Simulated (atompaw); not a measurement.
**Cutoff test, Tm (Z = 69), PAW (atompaw)**

atompaw 4.2.0.5 input, output lines left out:

```
Tm 69
LDA-PW scalarrelativistic loggrid 2001 logderivrange -2 5 176
6 6 5 4 0 0
6 1 0
5 2 0
4 3 13
0 0 0
c
c
c
c
c
v
c
c
c
c
v
c
c
v
v
3
3.00 2.50 2.85 2.85
y
0.9
n
y
2.2
n
y
2.15
n
y
0.85
n
bloechl sinc
4 0 vpsmatchnc
```

The pseudo-atom Hamiltonian at the reference potential is diagonalised in spherical Bessel functions j_l(qr) that vanish at 20 bohr, with q² up to the cutoff. All-electron valence levels (Ry): 6s -0.2964, 6p -0.0860, 5d -0.0700, 4f -0.2441.

Q: How do the lowest levels (Ry) of each channel move with the cutoff, and are there ghosts?

A:

```json
{"cutoff (Ry)": "8", "s #1": "-0.2967", "s #2": "0.0026", "s #3": "0.0931", "p #1": "-0.0866", "p #2": "0.0507", "d #1": "-0.0271", "f #1": "-0.1113", "f #2": "0.1002", "Σ f·Δε (mRy)": "1726.8"}
{"cutoff (Ry)": "10", "s #1": "-0.4526", "s #2": "-0.2961", "s #3": "0.0037", "p #1": "-0.2355", "p #2": "-0.0851", "d #1": "-0.0415", "f #1": "-0.1697", "f #2": "0.1001", "Σ f·Δε (mRy)": "967.3"}
{"cutoff (Ry)": "12", "s #1": "-0.9366", "s #2": "-0.2964", "s #3": "0.0036", "p #1": "-0.6242", "p #2": "-0.0858", "d #1": "-0.0531", "f #1": "-0.2005", "f #2": "0.1000", "Σ f·Δε (mRy)": "565.8"}
{"cutoff (Ry)": "18", "s #1": "-1.6052", "s #2": "-0.2964", "s #3": "0.0035", "p #1": "-1.2086", "p #2": "-0.0859", "d #1": "-0.0671", "f #1": "-0.2306", "f #2": "0.0999", "Σ f·Δε (mRy)": "174.7"}
{"cutoff (Ry)": "21", "s #1": "-1.7080", "s #2": "-0.2964", "s #3": "0.0034", "p #1": "-1.2898", "p #2": "-0.0859", "d #1": "-0.0688", "f #1": "-0.2357", "f #2": "0.0999", "Σ f·Δε (mRy)": "108.7"}
{"cutoff (Ry)": "25", "s #1": "-1.7632", "s #2": "-0.2964", "s #3": "0.0034", "p #1": "-1.3421", "p #2": "-0.0859", "d #1": "-0.0695", "f #1": "-0.2404", "f #2": "0.0999", "Σ f·Δε (mRy)": "47.6"}
{"cutoff (Ry)": "30", "s #1": "-1.7973", "s #2": "-0.2964", "s #3": "0.0034", "p #1": "-1.3609", "p #2": "-0.0859", "d #1": "-0.0699", "f #1": "-0.2427", "f #2": "0.0999", "Σ f·Δε (mRy)": "17.3"}
{"cutoff (Ry)": "35", "s #1": "-1.8058", "s #2": "-0.2964", "s #3": "0.0034", "p #1": "-1.3671", "p #2": "-0.0859", "d #1": "-0.0700", "f #1": "-0.2437", "f #2": "0.0999", "Σ f·Δε (mRy)": "5.2"}
{"cutoff (Ry)": "45", "s #1": "-1.8074", "s #2": "-0.2964", "s #3": "0.0034", "p #1": "-1.3686", "p #2": "-0.0859", "d #1": "-0.0700", "f #1": "-0.2440", "f #2": "0.0999", "Σ f·Δε (mRy)": "0.5"}
{"cutoff (Ry)": "50", "s #1": "-1.8076", "s #2": "-0.2964", "s #3": "0.0034", "p #1": "-1.3687", "p #2": "-0.0859", "d #1": "-0.0700", "f #1": "-0.2440", "f #2": "0.0999", "Σ f·Δε (mRy)": "0.1"}
{"cutoff (Ry)": "55", "s #1": "-1.8076", "s #2": "-0.2964", "s #3": "0.0034", "p #1": "-1.3687", "p #2": "-0.0859", "d #1": "-0.0700", "f #1": "-0.2441", "f #2": "0.0999", "Σ f·Δε (mRy)": "0.0"}
{"cutoff (Ry)": "400", "s #1": "-1.8076", "s #2": "-0.2964", "s #3": "0.0034", "p #1": "-1.3687", "p #2": "-0.0859", "d #1": "-0.0700", "f #1": "-0.2441", "f #2": "0.0999", "Σ f·Δε (mRy)": "0.0"}
```

Result: ghost states, extra bound levels that the all-electron valence spectrum of the same l lacks: s at -24.6 eV, p at -18.6 eV (a true bound ghost makes a file unfit for plane-wave use); 10 mRy is reached at 35 Ry and 1 mRy at 45 Ry.

Time and hardware: the atompaw run behind this took 56 s on one thread (processor not recorded).
